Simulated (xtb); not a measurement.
xtb input (GFN-FF):

```bash
xtb mol.xyz --gfnff --opt tight --chrg 0 --uhf 0
```
mol.xyz:
```
2

Ca    -0.00000000    -0.00000000    -1.03020627
S      0.00000000     0.00000000     1.28775783
```

Output:

```
           -------------------------------------------------
          |                Calculation Setup                |
           -------------------------------------------------

          ==================== Thresholds ====================
          CN  :   150.00000
          rep :   500.00000
          disp:  2500.00000
          HB1 :   250.00000
          HB2 :   450.00000

          Pauling EN used:
          Z :16  EN :  2.58
          Z :20  EN :  1.00
          electric field strengths (au): 0.000

           -------------------------------------------------
          |           Force Field Initialization            |
           -------------------------------------------------

          distances ...
          ----------------------------------------
          generating topology and atomic info file ...
          pair mat ...
          computing topology distances matrix with Floyd-Warshall algo ...
          making topology EEQ charges ...
          #fragments for EEQ constrain: 1
          ----------------------------------------
          generating topology and atomic info file ...
          pair mat ...
          computing topology distances matrix with Floyd-Warshall algo ...
          making topology EEQ charges ...
          #fragments for EEQ constrain: 1
          rings ...
          # BATM   0
          # H in HB   0
          doing iterative Hueckel for 1 subsystem(s) ...

  atom   neighbors  erfCN metchar sp-hybrid imet pi  qest     coordinates
    1  Ca      1    0.98   0.00         0    1    0   0.292   -0.000000   -0.000000   -1.946808
    2  S       1    0.98   0.00         1    0    0  -0.292    0.000000    0.000000    2.433510

          #atoms :   2
          #bonds :   1
          #angl  :   0
          #tors  :   0
          #nmol  :   1
          #optfrag :   1
           -------------------------------------------------
          |                   G F N - F F                   |
          |          A general generic force-field          |
          |                  Version 1.0.3                  |
           -------------------------------------------------
          Number of HB bonds (bound hydrogen)     0
          Number of HB bonds (unbound hydrogen)   0
          Number of XB bonds                      0

 E+G (total)                   0 d,  0 h,  0 min,  0.000 sec
 distance/D3 list               ...        0 min,  0.000 sec (  1.696%)
 non bonded repulsion           ...        0 min,  0.000 sec ( 11.899%)
 dCN                            ...        0 min,  0.000 sec (  3.186%)
 EEQ energy and q               ...        0 min,  0.000 sec ( 15.392%)
 D3                             ...        0 min,  0.000 sec ( 22.442%)
 EEQ gradient                   ...        0 min,  0.000 sec (  4.089%)
 bonds                          ...        0 min,  0.000 sec (  7.748%)
 bend and torsion               ...        0 min,  0.000 sec (  1.454%)
 bonded ATM                     ...        0 min,  0.000 sec (  1.128%)
 HB/XB (incl list setup)        ...        0 min,  0.000 sec ( 15.659%)

         :::::::::::::::::::::::::::::::::::::::::::::::::::::
         ::                     SUMMARY                     ::
         :::::::::::::::::::::::::::::::::::::::::::::::::::::
         :: total energy              -0.135980135278 Eh    ::
         :: gradient norm              0.009046507515 Eh/a0 ::
         ::.................................................::
         :: bond energy               -0.071023912936 Eh    ::
         :: angle energy               0.000000000000 Eh    ::
         :: torsion energy             0.000000000000 Eh    ::
         :: repulsion energy           0.002857507763 Eh    ::
         :: electrostat energy        -0.066910568680 Eh    ::
         :: dispersion energy         -0.000903161425 Eh    ::
         :: HB energy                  0.000000000000 Eh    ::
         :: XB energy                  0.000000000000 Eh    ::
         :: bonded atm energy          0.000000000000 Eh    ::
         :: external energy            0.000000000000 Eh    ::
         :: add. restraining           0.000000000000 Eh    ::
         :: total charge               0.000000000000 e     ::
         :::::::::::::::::::::::::::::::::::::::::::::::::::::

      -----------------------------------------------------------
     |                   =====================                   |
     |                        A N C O P T                        |
     |                   =====================                   |
     |               Approximate Normal Coordinate               |
     |                Rational Function Optimizer                |
      -----------------------------------------------------------
      -----------------------------------------------------------
     |                   =====================                   |
     |                        A N C O P T                        |
     |                   =====================                   |
     |               Approximate Normal Coordinate               |
     |                Rational Function Optimizer                |
      -----------------------------------------------------------

          ...................................................
          :                      SETUP                      :
          :.................................................:
          :   optimization level             tight          :
          :   max. optcycles                   200          :
          :   ANC micro-cycles                  20          :
          :   degrees of freedom                 1          :
          :.................................................:
          :   RF solver                   davidson          :
          :   write xtbopt.log                true          :
          :   linear (good luck)              true          :
          :   energy convergence         0.1000000E-05 Eh   :
          :   grad. convergence          0.8000000E-03 Eh/α :
          :   maxmium RF displ.          1.0000000          :
          :   Hlow (freq-cutoff)         0.1000000E-01      :
          :   Hmax (freq-cutoff)         5.0000000          :
          :   S6 in model hess.         20.0000000          :
          ...................................................

generating ANC from exact Hessian ...
Using GFN-FF Lindh-Hessian
 Shifting diagonal of input Hessian by    0.0000000000000000
 Lowest  eigenvalues of input Hessian
    0.000000    0.000000    0.000000    0.000000    0.000000    0.106136
 Highest eigenvalues
    0.000000    0.000000    0.000000    0.000000    0.000000    0.106136

........................................................................
.............................. CYCLE    1 ..............................
........................................................................
     iter. time                 ...        0 min,  0.000 sec
 * total energy  :    -0.1359801 Eh     change        0.0000000E+00 Eh
   gradient norm :     0.0090465 Eh/α   predicted     0.0000000E+00 (   0.00%)
   displ. norm   :     0.0846244 α      lambda       -0.7655569E-03
   maximum displ.:     0.0846244 α      in ANC's #1, #1, #1, ...

........................................................................
.............................. CYCLE    2 ..............................
........................................................................
     iter. time                 ...        0 min,  0.000 sec
 * total energy  :    -0.1360776 Eh     change       -0.9747229E-04 Eh
   gradient norm :     0.0066041 Eh/α   predicted    -0.3855186E-03 ( 295.52%)
   displ. norm   :     0.0356636 α      lambda       -0.2355251E-03
   maximum displ.:     0.0356636 α      in ANC's #1, #1, #1, ...

........................................................................
.............................. CYCLE    3 ..............................
........................................................................
     iter. time                 ...        0 min,  0.000 sec
 * total energy  :    -0.1361978 Eh     change       -0.1202332E-03 Eh
   gradient norm :     0.0001109 Eh/α   predicted    -0.1179127E-03 (  -1.93%)
   displ. norm   :     0.0009141 α      lambda       -0.7022315E-07
   maximum displ.:     0.0009141 α      in ANC's #1, #1, #1, ...

........................................................................
.............................. CYCLE    4 ..............................
........................................................................
     iter. time                 ...        0 min,  0.000 sec
 * total energy  :    -0.1361979 Eh     change       -0.2439519E-07 Eh
   gradient norm :     0.0000576 Eh/α   predicted    -0.3380516E-07 (  38.57%)
   displ. norm   :     0.0003123 α      lambda       -0.1015347E-07
   maximum displ.:     0.0003123 α      in ANC's #1, #1, #1, ...

   *** GEOMETRY OPTIMIZATION CONVERGED AFTER 4 ITERATIONS ***

------------------------------------------------------------------------
 total energy gain   :        -0.0002177 Eh       -0.1366 kcal/mol
 total RMSD          :         0.0339741 a0        0.0180 Å
 total power (kW/mol):        -0.1429125 (step) -936.3772 (real)
------------------------------------------------------------------------

 ANCopt (total)                0 d,  0 h,  0 min,  0.001 sec
 optimizer setup                ...        0 min,  0.000 sec ( 11.426%)
 model hessian                  ...        0 min,  0.000 sec (  2.551%)
 ANC generation                 ...        0 min,  0.000 sec ( 13.909%)
 coordinate transformation      ...        0 min,  0.000 sec (  2.971%)
 single point calculation       ...        0 min,  0.000 sec ( 16.730%)
 optimization log               ...        0 min,  0.000 sec ( 13.600%)
 hessian update                 ...        0 min,  0.000 sec (  1.376%)
 rational function              ...        0 min,  0.000 sec ( 13.935%)

================
 final structure:
================
2
 xtb: 6.7.1
Ca           0.00000000000000        0.00000000000000       -1.04818461414754
S            0.00000000000000        0.00000000000000        1.30573617414754
Note: The following floating-point exceptions are signalling: IEEE_DIVIDE_BY_ZERO IEEE_UNDERFLOW_FLAG IEEE_DENORMAL
normal termination of xtb

 Bond Distances (Angstroems)
 ---------------------------
Ca1-S2=2.3539        S2-Ca1=2.3539
 Ca S  Rav=2.3539 sigma=0.0000  Rmin=2.3539  Rmax=2.3539     1

 selected bond angles (degree)
 --------------------

 selected dihedral angles (degree)
 ---------------------------------

           -------------------------------------------------
          |                Final Singlepoint                |
           -------------------------------------------------
         :::::::::::::::::::::::::::::::::::::::::::::::::::::
         ::                     SUMMARY                     ::
         :::::::::::::::::::::::::::::::::::::::::::::::::::::
         :: total energy              -0.136197865189 Eh    ::
         :: gradient norm              0.000057588502 Eh/a0 ::
         ::.................................................::
         :: bond energy               -0.071197707644 Eh    ::
         :: angle energy               0.000000000000 Eh    ::
         :: torsion energy             0.000000000000 Eh    ::
         :: repulsion energy           0.002365539567 Eh    ::
         :: electrostat energy        -0.066462812163 Eh    ::
         :: dispersion energy         -0.000902884948 Eh    ::
         :: HB energy                  0.000000000000 Eh    ::
         :: XB energy                  0.000000000000 Eh    ::
         :: bonded atm energy          0.000000000000 Eh    ::
         :: external energy            0.000000000000 Eh    ::
         :: add. restraining           0.000000000000 Eh    ::
         :: total charge              -0.000000000000 e     ::
         :::::::::::::::::::::::::::::::::::::::::::::::::::::

           -------------------------------------------------
          |                Property Printout                |
           -------------------------------------------------

molecular dipole:
                 x           y           z       tot (Debye)
 q only:        0.000       0.000      -1.589       4.038
           -------------------------------------------------
          |                Geometry Summary                 |
           -------------------------------------------------

      molecular mass/u    :       72.1428099
   center of mass at/Å    :        0.0000000       0.0000000      -0.0019546
  moments of inertia/u·Å² :        0.0000000E+00   0.9870187E+02   0.9870187E+02
rotational constants/cm⁻¹ :             Infinity   0.1707934E+00   0.1707934E+00

 * 1 selected distances

     #   Z          #   Z                                           value/Å
     0   0          0   0                                         0.0000000 (max)

 * 0 distinct bonds (by element types)

   Z      Z             #   av. dist./Å        max./Å        min./Å

optimized geometry written to: xtbopt.xyz

           -------------------------------------------------
          | TOTAL ENERGY               -0.136197865189 Eh   |
          | GRADIENT NORM               0.000057588502 Eh/α |
           -------------------------------------------------
########################################################################
[WARNING] Runtime exception occurred
-1- gfnff_setup: Could not read topology file.
########################################################################

------------------------------------------------------------------------
------------------------------------------------------------------------
 total:
 SCF:
 ANC optimizer:
```
